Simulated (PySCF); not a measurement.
CH₉NSi₂, singlet, at the geometry of the source list; PySCF with HF/6-31G, IEF-PCM(water).

This input is right and runs as meant.

PySCF was given this input:
```python
from pyscf import gto, scf, solvent

mol = gto.Mole()
mol.atom = '''
    Si    1.006300   -0.487900    0.560100
    C     1.326700    1.390300    0.579300
    Si   -1.222300   -0.925000    0.073600
    N    -1.773700   -0.398900   -1.484700
    H     1.946000   -1.052100   -0.424500
    H     1.439600   -1.018900    1.860300
    H     1.098500    1.840800   -0.383600
    H     0.709800    1.884800    1.325200
    H     2.363800    1.620400    0.808400
    H    -2.146300   -0.239100    0.984300
    H    -1.526000   -2.359400    0.061900
    H    -1.390400   -0.847300   -2.302500
    H    -1.831800    0.592300   -1.657800
'''
mol.basis = '6-31g'
mol.charge = 0
mol.spin = 0
mol.verbose = 4
mol.build()

mf = scf.RHF(mol)
mf = mf.PCM()
mf.with_solvent.method = 'IEF-PCM'
mf.with_solvent.eps = 78.3553
mf.kernel()
```

It converges to -675.28181 Eh.

Edit:
```diff
 mf = mf.PCM()
-mf.with_solvent.method = 'IEF-PCM'
+mf.with_solvent.method = 'IEFPCM-SMD'
 mf.with_solvent.eps = 78.3553
```

**Question.** Predict the outcome of the edited job.

**Answer.** The model's name is misspelt. The program stops before any SCF cycle: `RuntimeError: Unknown implicit solvent model: IEFPCM-SMD`.

Edit:
```diff
 mf.with_solvent.method = 'IEF-PCM'
-mf.with_solvent.eps = 78.3553
+mf.with_solvent.eps = 1.78
 mf.kernel()
```

**Question.** What happens when this is run?

**Answer.** The optical dielectric constant of water was typed for the static one. The run ends without an error, but with the wrong result: -675.27531 Eh against -675.28181 Eh for the correct input (4.08 kcal/mol).
